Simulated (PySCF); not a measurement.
**How the method moves the HOMO and LUMO of `O=C1CC[C@@H]1[SiH3]`**

Species: C4H8OSi.
Cartesian coordinates in Å at the PBE0-D3(BJ)/def2-SVP level; atoms count from 1:
```xyz
14
C4H8OSi angstrom
O      0.7357    1.9006    1.7223
C      0.7410    0.9979    0.9389
C      1.7671    0.4617   -0.0541
C      0.8407   -0.7542   -0.2868
C     -0.2612   -0.0971    0.5930
Si    -1.7971    0.5234   -0.3248
H      2.7628    0.2686    0.3739
H      1.8903    1.1253   -0.9255
H      0.5700   -0.9453   -1.3354
H      1.2307   -1.6875    0.1422
H     -0.5983   -0.6696    1.4743
H     -2.6395    1.3698    0.5684
H     -2.5926   -0.6470   -0.8055
H     -1.3597    1.3239   -1.5098
```

Basis pcSseg-1 throughout (PySCF), one geometry. Isolated species at its PBE0-D3(BJ)/def2-SVP geometry, gas phase.

Question: How do the orbital energies, the gap and the dipole change with the method?

Answer: 
```json
{"method": "BLYP", "kind": "GGA", "HOMO (eV)": "-5.61", "LUMO (eV)": "-1.65", "gap (eV)": "3.96", "μ (D)": "2.66", "SCF cycles": "15"}
{"method": "OPBE", "kind": "GGA", "HOMO (eV)": "-5.67", "LUMO (eV)": "-1.71", "gap (eV)": "3.97", "μ (D)": "2.65", "SCF cycles": "15"}
{"method": "PBE", "kind": "GGA", "HOMO (eV)": "-5.72", "LUMO (eV)": "-1.79", "gap (eV)": "3.93", "μ (D)": "2.66", "SCF cycles": "15"}
{"method": "B97-D", "kind": "GGA", "HOMO (eV)": "-5.74", "LUMO (eV)": "-1.70", "gap (eV)": "4.04", "μ (D)": "2.71", "SCF cycles": "15"}
{"method": "BP86", "kind": "GGA", "HOMO (eV)": "-5.84", "LUMO (eV)": "-1.88", "gap (eV)": "3.96", "μ (D)": "2.70", "SCF cycles": "14"}
{"method": "KT3", "kind": "GGA", "HOMO (eV)": "-5.87", "LUMO (eV)": "-1.75", "gap (eV)": "4.12", "μ (D)": "2.62", "SCF cycles": "16"}
{"method": "LDA", "kind": "LDA", "HOMO (eV)": "-5.88", "LUMO (eV)": "-2.01", "gap (eV)": "3.87", "μ (D)": "2.77", "SCF cycles": "15"}
{"method": "KT2", "kind": "GGA", "HOMO (eV)": "-5.89", "LUMO (eV)": "-1.77", "gap (eV)": "4.13", "μ (D)": "2.66", "SCF cycles": "16"}
{"method": "B3LYP", "kind": "global hybrid", "HOMO (eV)": "-6.97", "LUMO (eV)": "-0.95", "gap (eV)": "6.02", "μ (D)": "2.82", "SCF cycles": "13"}
{"method": "HF", "kind": "Hartree–Fock", "HOMO (eV)": "-10.81", "LUMO (eV)": "3.30", "gap (eV)": "14.11", "μ (D)": "3.29", "SCF cycles": "11"}
```

The HOMO spans 5.21 eV, from BLYP down to HF, and the gap runs from 3.87 eV (LDA) to 14.11 eV (HF). Over the methods BLYP (0 %), OPBE (0 %), PBE (0 %), B97-D (0 %), BP86 (0 %), KT3 (0 %), LDA (0 %), KT2 (0 %), B3LYP (20 %), HF (100 %), a straight line through the gap against the share of exact exchange rises by 1.01 eV for each 10 % (correlation coefficient 1.000). The dipole ranges from 2.62 D (KT3) to 3.29 D (HF). This basis has no diffuse functions.

Run times: 10 timed runs behind this (inputs of 14 atoms) needed 13 to 31 s of wall time each (median 29 s), on one thread of Arm Neoverse V1. Of these: HF/pcSseg-1 NMR shielding, 13 s; LDA/pcSseg-1 NMR shielding, 22 s; KT3/pcSseg-1 NMR shielding, 28 s; OPBE/pcSseg-1 NMR shielding, 29 s; PBE/pcSseg-1 NMR shielding, 30 s; KT2/pcSseg-1 NMR shielding, 31 s. Each time covers all that its run computed. The hosts were shared, so the times are rough.
